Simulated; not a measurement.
Th45+, 45 electrons, occupied as [Kr] 4d9. Calculated with a radial shooting solver on a logarithmic mesh with Libxc functionals: Dirac Kohn-Sham, LB94 model potential, spin-unpolarised, spherical densities, finite nucleus; open shells fill j = l - 1/2 first; Fermi nuclear charge, rms radius 5.7848 fm.

Unscreened Slater integrals over Kohn-Sham orbitals (hartree). Large and small components are both included. Empty in this configuration: 5s1/2.

F0(4d5/2,4d5/2): 2.7087
F2(4d5/2,4d5/2): 1.3763
F4(4d5/2,4d5/2): 0.93661
F0(4d5/2,4d3/2): 2.7407
F2(4d5/2,4d3/2): 1.3883
G2(4d5/2,4d3/2): 1.3772
G4(4d5/2,4d3/2): 0.93762
F0(4d5/2,4p3/2): 2.6871
F2(4d5/2,4p3/2): 1.3701
G1(4d5/2,4p3/2): 1.6866
G3(4d5/2,4p3/2): 1.0843
F0(4d5/2,4p1/2): 2.8037
G3(4d5/2,4p1/2): 1.1307
F0(4d5/2,5s1/2): 1.9370
G2(4d5/2,5s1/2): 0.23177
F0(4d3/2,4d3/2): 2.7744
F2(4d3/2,4d3/2): 1.4033
F0(4d3/2,4p3/2): 2.7176
F2(4d3/2,4p3/2): 1.3785
G1(4d3/2,4p3/2): 1.6698
G3(4d3/2,4p3/2): 1.0774
F0(4d3/2,4p1/2): 2.8403
G1(4d3/2,4p1/2): 1.8220
F0(4d3/2,5s1/2): 1.9480
G2(4d3/2,5s1/2): 0.22346
F0(4p3/2,4p3/2): 2.6744
F2(4p3/2,4p3/2): 1.3868
F0(4p3/2,4p1/2): 2.7856
G2(4p3/2,4p1/2): 1.3708
F0(4p3/2,5s1/2): 1.9316
G1(4p3/2,5s1/2): 0.20916
F0(4p1/2,4p1/2): 2.9206
F0(4p1/2,5s1/2): 1.9711
G1(4p1/2,5s1/2): 0.20218
F0(5s1/2,5s1/2): 1.6415

Run time: the calculation behind this needed 0.11 s (wall time) on one thread (processor not recorded).
